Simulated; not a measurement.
Reactions of CH₉AlBNSi, SMILES `C[SiH2][B](N)[AlH2]`.

Gas-phase electronic energies from the program, PBE0-D4/def2-TZVP geometries. CBS: MP2 limit from def2 TZ/QZ plus the TZ coupled-cluster correction, frozen cores. This one scheme is used for every species. One conformer a species, not always the lowest. Close contacts that the SMILES don't draw, and that count in the energies: S···Al 2.49 Å in `O[SiH]([AlH2])S`.

Problem. Order these by ΔE at CCSD(T)/CBS, lowest first. (An estimate is asked.)
A. `C[SiH2][B](N)[AlH2]` + `F[SiH2]C[SiH3]` → `[AlH2][SiH2]C[SiH3]` + `C[SiH2]B(N)F`
B. `C[SiH2][B](N)[AlH2]` + `C=C(N)[SiH3]` → `C=C([SiH3])[NH][AlH2]` + `C[SiH2]BN`
C. `C[SiH2][B](N)[AlH2]` + `NBO` → `C[SiH2]BO` + `N[B](N)[AlH2]`
D. `C[SiH2][B](N)[AlH2]` + `N=C(N)O` → `N=C(O)[NH][AlH2]` + `C[SiH2]BN`
E. `C[SiH2][B](N)[AlH2]` + `C[SiH](O)F` → `C[SiH](F)[O][AlH2]` + `C[SiH2]BN`
F. `C[SiH2][B](N)[AlH2]` → `C[SiH2]B[NH][AlH2]`
G. `C[SiH2][B](N)[AlH2]` + `BBN` → `BB[SiH2]C` + `N[B](N)[AlH2]`
H. `C[SiH2][B](N)[AlH2]` + `O[SiH](F)S` → `O[SiH]([AlH2])S` + `C[SiH2]B(N)F`

Solution. E (-2.05 eV), D (-1.47 eV), B (-1.37 eV), F (-1.07 eV), A (-0.31 eV), H (-0.06 eV), G (+0.29 eV), C (+0.41 eV).

Largest T1 diagnostic: 0.014, for `N=C(O)[NH][AlH2]`.

Wall-clock times of runs on species here (7 to 14 atoms): PBE0-D4/def2-TZVP relaxation (19 runs), 13 s to 1.8 min each; PBE0-D4/def2-TZVP vibrational analysis (12 runs), 49 s to 3.5 min each. They ran on 2 to 4 threads of various AMD EPYC, Arm Neoverse and Intel Xeon processors (where recorded). Some hosts were shared with other jobs. The program was a development build.
